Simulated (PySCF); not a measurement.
C4H7BO2, SMILES C=C=COB(C)O.

The structure is a stationary point at B3LYP-D3(BJ)/def2-SVP. The structure was generated by enumeration, and PubChem lists no compound with its InChIKey, so it may never have been made. The values are those of a single conformer.

Two levels are set side by side: PBE/def2-TZVP (PySCF) and ωB97X/def2-TZVP (PySCF). Same geometry, gas phase. Differences are taken from unrounded values.

```tsv
quantity	PBE
orbital gap (eV)	4.51
highest occupied level (eV)	-5.57
lowest empty level (eV)	-1.06
dipole moment (D)	1.67
mean polarisability (bohr³)	77.7
```

### Question
These are the PBE values. What does ωB97X give? (The exact figures need the calculation; the answer reports its results.)

### Answer

```tsv
quantity	ωB97X	PBE minus ωB97X
orbital gap (eV)	11.19	-6.68
highest occupied level (eV)	-9.04	3.47
lowest empty level (eV)	2.15	-3.21
dipole moment (D)	1.75	-0.08
mean polarisability (bohr³)	73.2	4.5
```

Without exact exchange PBE keeps part of each electron's self-repulsion, which lifts occupied levels and narrows the gap. PBE's more diffuse valence density responds more strongly to a field. Differences between two approximate levels are no errors against the true value.

Rough cost on one machine, each run with all the roots and properties that it gave: ωB97X against PBE within a factor of 2.
